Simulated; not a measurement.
`O[SiH2][CH2][GeH3]` + `FBS` → `O[SiH2]SBF` + `[CH3][GeH3]`  (ligand exchange at the Si–C bond)

Program: an electronic-structure code. Geometries: PBE0-D4/def2-TZVP. ΔE: electronic, gas phase. CBS: MP2 limit from def2 TZ/QZ plus the TZ coupled-cluster correction, frozen cores. This one scheme is used for every species. DFT in def2-TZVPP. B3LYP here is the variant with VWN-RPA as its local correlation; programs differ in this. For Ge outer-core shells are correlated without core-valence functions, which leaves a few kJ/mol of doubt a bond. Scalar relativity is left out up to krypton. One conformer a species, not always the lowest.

`O[SiH2][CH2][GeH3]`:

Z-matrix (Å, degrees):
```
Si
C 1 1.861
O 1 1.651 2 112.2
H 1 1.483 2 109.7 3 116.4
H 1 1.492 2 109.8 3 -122.9
Ge 2 1.962 1 113.6 3 -46.4
H 2 1.094 1 110.8 3 75.7
H 2 1.095 1 108.7 3 -167.0
H 3 0.957 1 118.2 2 -72.4
H 6 1.537 2 110.0 1 72.4
H 6 1.538 2 110.2 1 -47.9
H 6 1.540 2 110.0 1 -167.9
```

`FBS`:

```xyz
5

F    -0.231   -1.011   -1.456
B    -0.235   -0.129   -0.471
S     0.928   -0.367    0.875
H    -1.001    0.786   -0.504
H     0.538    0.721    1.556
```

`O[SiH2]SBF`:

```xyz
9

O    -0.265   -0.185   -1.899
Si   -0.269    0.906   -0.676
S     1.150    0.430    0.866
B     0.276   -0.979    1.574
F     0.847   -1.634    2.568
H     0.561   -0.351   -2.355
H    -1.643    0.891   -0.138
H     0.141    2.258   -1.129
H    -0.798   -1.337    1.189
```

`[CH3][GeH3]`:

Cartesian coordinates in Å:
```
C 0.118 0.471 0.915
Ge -0.105 -0.417 -0.810
H 0.299 -0.265 1.699
H 0.965 1.158 0.880
H -0.779 1.036 1.169
H 1.159 -1.219 -1.168
H -0.356 0.620 -1.919
H -1.302 -1.384 -0.765
```

(1) Is it downhill or uphill in electronic energy at CCSD(T)/CBS, and by how much? (Estimate.)

(2) What do these levels give: PBE-D4, PBE0-D4, B3LYP-D4, ωB97X-V, ωB97M-V, B2PLYP, PBE, HF/def2-TZVPP, SCS-MP2/def2-TZVPP, MP2/def2-QZVPP, SCS-MP2/def2-QZVPP, MP2/CBS(def2)? (An estimate is asked.)

Largest T1 diagnostic among the species: 0.014.

Results:

(1) The calculation gave: Downhill: ΔE = -13.6 kcal/mol.

(2) The calculation gave: PBE-D4 -14.6, PBE0-D4 -14.4, B3LYP-D4 -14.0, ωB97X-V -13.8, ωB97M-V -13.7, B2PLYP -14.3, PBE -14.8, HF/def2-TZVPP -14.2, SCS-MP2/def2-TZVPP -13.7, MP2/def2-QZVPP -14.4, SCS-MP2/def2-QZVPP -14.0, MP2/CBS(def2) -14.6 kcal/mol.

Wall times of runs on species here (5 to 12 atoms): PBE-D4/def2-TZVPP single point (4 runs), 0.7 to 4.9 s each on 2 to 4 threads; B3LYP-D4/def2-TZVPP single point (4 runs), 0.9 to 10 s each on 2 to 4 threads; wB97M-V/def2-TZVPP single point (4 runs), 2.2 to 25 s each on 2 to 4 threads; PBE0-D4/def2-TZVP relaxation (4 runs), 3.8 to 78 s each on 2 to 4 threads; CCSD(T)/def2-TZVPP single point (4 runs), 4.3 s to 6.7 min each on 2 to 4 threads; CCSD(T)/def2-QZVPP single point, 3.1 min on 2 threads. The processor was Intel Xeon 6975P-C (where recorded). Some hosts were shared with other jobs. The program was a development build.
